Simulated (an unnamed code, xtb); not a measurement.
## C2H11NSi2: which of two isomers lies lower

Structure I is `C[SiH2]N[SiH2]C`, a singlet and structure II is `C[SiH](C)N[SiH3]`, a singlet. Both are isolated molecules in the gas phase, relaxed with B3LYP/def2-SVP; each stands in its lowest conformer found.

Estimate which is lower in electronic energy at CCSD(T)/def2-SVP + ΔMP2/def2-TZVPP, and by roughly how much.

Too close to call at this level: CCSD(T)/def2-SVP + ΔMP2/def2-TZVPP gives E(II) − E(I) = −0.10 kcal/mol.

How the difference moves with the method:

| level | geometry | E(II) − E(I) (kcal/mol) | departure from the last row (kcal/mol) | job, with rough time for the two |
| --- | --- | --- | --- | --- |
| B3LYP/def2-SVP | B3LYP/def2-SVP | +0.66 | +0.76 | optimisation, 6.9 min |
| HF/def2-SVP | B3LYP/def2-SVP | +0.69 | +0.79 | part of the CCSD(T) run |
| MP2/def2-SVP | B3LYP/def2-SVP | −0.05 | +0.05 | part of the CCSD(T) run |
| CCSD(T)/def2-SVP | B3LYP/def2-SVP | −0.03 | +0.08 | single point |
| CCSD(T)/def2-SVP + ΔMP2/def2-TZVPP | B3LYP/def2-SVP | −0.10 |  | single point, 2 min |

As drawn, both hold the same kinds of bond in the same numbers.

The largest departure from CCSD(T)/def2-SVP + ΔMP2/def2-TZVPP is that of HF/def2-SVP, 0.79 kcal/mol. Levels run at GFN2-xTB geometries aren't shown. The last row adds to CCSD(T) the change of the MP2 difference between the two basis sets, here −0.08 kcal/mol.

With thermal terms from frequencies at re-optimised GFN2-xTB minima (ideal gas, soft modes damped towards free rotors, one conformer each, 298.15 K, 1 atm): the zero-point term adds −0.08 kcal/mol; ΔH is −0.13 and ΔG −0.23 kcal/mol.

The correlated steps freeze 13 core orbitals. Run with the unnamed code, xtb 6.7.1; the last row on 2 threads of Intel(R) Xeon(R) Processor @ 2.50GHz (Skylake/Cascade Lake) on a shared host.

Wall time of the runs with 16 atoms in the input: unnamed code (10 runs), 1.7 s to 4.1 min each. They ran on 2 threads of Intel Xeon at 2.5 GHz (Skylake/Cascade Lake). Each time covers all that its run computed. The machines were shared, so the times are rough. The unnamed code was a development build.
